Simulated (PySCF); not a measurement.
Ga(H)(F)2(OH2) (F2GaH3O), SMILES O.[F][GaH][F] (of its parts, which are bonded in the computed structure), neutral, multiplicity 1. Atoms are numbered in the order given.

```xyz
7

Ga    -0.3271    -0.3448     0.0000
H     -1.7854    -0.8555     0.0000
F      0.6881    -0.3482     1.4594
F      0.6881    -0.3482    -1.4594
O     -0.1618     1.7570     0.0000
H      0.4166     1.8777     0.7753
H      0.4166     1.8777    -0.7753
```
Charge 0, spin multiplicity 1.

Geometry: B3LYP-D3(BJ)/def2-SVP.

Method: PySCF with ωB97X/def2-TZVP.

ESP charges are fitted to the potential on shells at 1.4 to 2.0 van der Waals radii. Atomic charges (e):

```
atom    IAO  ESP fit  Löwdin  Mulliken
----  -----  -------  ------  --------
Ga1    1.11     0.96    0.06         ?
H2    -0.16    -0.18   -0.09     -0.07
F3    -0.57    -0.48   -0.17         ?
F4    -0.57    -0.48   -0.17         ?
O5    -0.60    -0.67   -0.05     -0.53
H6     0.40     0.43    0.21         ?
H7     0.40     0.43    0.21         ?
```

### Question
Fill in the missing entries. (The exact figures need the calculation; the answer reports its results.)

### Answer

- Ga1, Mulliken: 0.71
- F3, Mulliken: -0.43
- F4, Mulliken: -0.43
- H6, Mulliken: 0.38
- H7, Mulliken: 0.38
